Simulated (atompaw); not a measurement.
## Which change was made? (Am, PAW (atompaw))

```
Element                 : Am (Z = 95)
Generator               : atompaw 4.2.0.5
Type                    : PAW
Functional              : PBE
Relativity              : scalar-relativistic
Frozen core             : [Xe] 4f14 5d10
Valence charge          : 17
Reference configuration : 5f6 6s2 6p6 6d1 7s2 7p0
Partial waves           : 6s (bound): rc 1.90 bohr; 7s (bound): rc 1.85 bohr; 6p (bound): rc 2.30 bohr; 7p (bound, empty): rc 2.75 bohr; 6d (bound): rc 2.75 bohr; 6d channel at 5.05 Ry: rc 2.75 bohr; 5f (bound): rc 2.75 bohr; 5f channel at 0.75 Ry: rc 1.50 bohr
Local potential         : troulliermartins scheme with l = 4 at -0.5 Ry, radius 1.95 bohr
Core correction         : smooth core density matched at 1.75 bohr
Augmentation charge     : sinc compensation charge, radius 2.45 bohr; PAW radius 2.75 bohr; waves and projectors: modrrkj vanderbiltortho
```

Cutoffs, loose and tight: the cutoffs (Ry, on a coarse ladder) from which the occupation-weighted sum of valence levels, in a spherical-Bessel basis at the reference potential, stays within 10 and 1 mRy of its value at 400 Ry. They see the waves, projectors and local potential, not the compensation charge or the core.

The base gives: outcome: generated; cutoff, loose: 15 Ry; cutoff, tight: 30 Ry; bound ghosts: s.

After one change the result is: outcome: generated; cutoff, loose: 15 Ry; cutoff, tight: 30 Ry; bound ghosts: none. Which change was it?
A. local potential troulliermartins scheme with l = 4 at -0.5 Ry, radius 1.38 bohr
B. local potential troulliermartins scheme with l = 4 at -0.5 Ry, radius 2.50 bohr
C. local potential troulliermartins scheme with l = 4 at -0.5 Ry, radius 2.26 bohr

C. The others give: local potential troulliermartins scheme with l = 4 at -0.5 Ry, radius 1.38 bohr → outcome: failed: atompaw: The overlap operator has at least one negative eigenvalue! | local potential troulliermartins scheme with l = 4 at -0.5 Ry, radius 2.50 bohr → outcome: generated; cutoff, loose: 18 Ry; cutoff, tight: 30 Ry; bound ghosts: none.

Timing: 4 timed runs behind this (1 unconverged or failed) lasted 16 to 17 s of wall time each, on one thread (processor not recorded).
